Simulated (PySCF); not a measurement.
**NMR parameters of Mo(CNH)(CO)5**

Mo(CNH)(CO)5, C6HMoNO5, point group C4v.

Geometry (Å), atoms numbered from 1 in this order:
```xyz
14

Mo   -0.002   -0.002   -0.320
C     0.001   -0.008    1.774
N     0.003   -0.012    2.947
H     0.007   -0.015    3.948
C    -0.004    0.003   -2.357
O    -0.004    0.005   -3.501
C     2.045   -0.016   -0.311
O     3.189   -0.023   -0.303
C    -2.050    0.012   -0.305
O    -3.193    0.021   -0.295
C     0.012    2.046   -0.305
O     0.019    3.189   -0.297
C    -0.017   -2.050   -0.317
O    -0.025   -3.193   -0.315
```

GIAO calculations in PySCF 2.14.0 with density-fitted response routines on the PBE0-D3(BJ)/def2-SVP structure: isolated species, scalar relativity only through the core potential, equivalent atoms averaged; basis pcSseg-1 (def2-TZVP on Mo).

Question: Give the isotropic shieldings (ppm) with PBE0, wB97X-D.

Answer: 
| atoms | environment | PBE0 | wB97X-D |
| --- | --- | --- | --- |
| O6 | oxygen bonded to C | -87.8 | -89.9 |
| O8/O10/O12/O14 | oxygen bonded to C | -87.1 | -89.4 |
| N3 | nitrogen bonded to C, H | 88.8 | 84.9 |
| C5 | carbon bonded to Mo, O | -32.9 | -35.2 |
| C7/C9/C11/C13 | carbon bonded to Mo, O | -32.5 | -34.7 |
| C2 | carbon bonded to Mo, N | 6.2 | 3.8 |
| H4 | hydrogen on a nitrogen bonded to C | 27.04 | 27.20 |
| HOMO–LUMO gap (eV) | – | 5.23 | 8.43 |

Question: And the chemical shifts, against references computed in the same way?

Answer: 
```csv
atoms,"nucleus, reference",PBE0,wB97X-D
O6,"17O, H2O",422.3,423.1
O8/O10/O12/O14,"17O, H2O",421.7,422.6
N3,"15N, NH3",176.9,179.1
C5,"13C, TMS",217.3,219.8
C7/C9/C11/C13,"13C, TMS",216.9,219.2
C2,"13C, TMS",178.2,180.7
H4,"1H, TMS",4.22,4.18
```

Question: Which part of the shielding of O6 depends on the functional?

Answer: Diamagnetic: PBE0 401, wB97X-D 401 ppm; paramagnetic: PBE0 -488, wB97X-D -491 ppm. The diamagnetic part, set mainly by inner electrons, hardly moves; the paramagnetic part goes with low-lying magnetically allowed excitations and carries the spread.

Mo is described by an effective core potential, so it has no shielding of its own here; spin–orbit effects on the atoms bonded to it, which can be large, are absent, and the values of these neighbours are rough. Unscaled 17O shifts of doubly bonded oxygen tend to come out too high, by tens of ppm or more. Experimental scales use liquid or dissolved standards, which lie at an offset from isolated NH3 (liquid NH3: subtract about 20 ppm) and H2O (liquid H2O: subtract about 36 ppm). Unscaled 15N shifts of sp2 nitrogen come out 20 to 40 ppm too high even then.

Wall times with 14 atoms in the input: wB97X-D/pcSseg-1 Mo:def2-TZVP NMR shielding, 2.9 min; PBE0/pcSseg-1 Mo:def2-TZVP NMR shielding, 3 min. They ran on one thread of AMD EPYC. Each time covers all that its run computed. The hosts were shared with other jobs, which can slow a run.
